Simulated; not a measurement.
Results of a calculation; reference values are marked as such.
Ionisation ladder of bromine, from Br18+ to Br25+. Each ion is in the ground configuration listed by NIST, and IE = E(next ion) - E(this ion). Code: a radial shooting solver on a logarithmic mesh with Libxc functionals. Model: non-relativistic Kohn-Sham, TPSS, spin-polarised, spherical densities, point nucleus; open shells are filled with parallel spins first; meta-GGA in the generalised Kohn-Sham scheme.

species  configuration  E (hartree)  IE, Delta-SCF (eV)  -e(HOMO) (eV)     HOMO  IE, NIST (eV)       kind  error (eV)
Br18+     [Ne] 3s2 3p5  -2396.39263              760.90         738.80  3p down            761  semi-emp.        -0.1
Br19+     [Ne] 3s2 3p4  -2368.43005              804.67         782.94  3p down            810  semi-emp.        -5.1
Br20+     [Ne] 3s2 3p3  -2338.85891              865.04         841.60    3p up            870  semi-emp.        -5.0
Br21+     [Ne] 3s2 3p2  -2307.06940              911.89         888.49    3p up            921  semi-emp.        -8.9
Br22+     [Ne] 3s2 3p1  -2273.55803              958.19         935.22    3p up            963  semi-emp.        -4.8
Br23+         [Ne] 3s2  -2238.34531              1053.5         1033.5       3s           1071  semi-emp.       -17.1
Br24+         [Ne] 3s1  -2199.62877              1104.7         1084.4    3s up         1119.2  semi-emp.       -14.5
Br25+             [Ne]  -2159.03204              2729.1         2662.3       2p           2731  semi-emp.        -2.3

Reference values: NIST Atomic Spectra Database (exp. = measured, semi-emp. = semi-empirical, theory = theoretical value adopted there). Errors are taken from the NIST values before rounding. The ionisation energy per charge of the ion left behind rises most, in proportion, at Br25+ ([Ne]), from 44.188 to 104.96 eV. Against the entries that are not theoretical the mean signed error is -0.7 % and the largest -1.6 %. Relativity is left out here; it binds the outer s electron of Br24+ more strongly by about 11 eV or 1 % (one-electron estimate). Open shells are spherical and high-spin; term and fine-structure splittings are not resolved.

Run times: 9 timed runs behind this needed 0.09 to 5.2 s of wall time each (median 0.12 s), on one thread (processor not recorded).
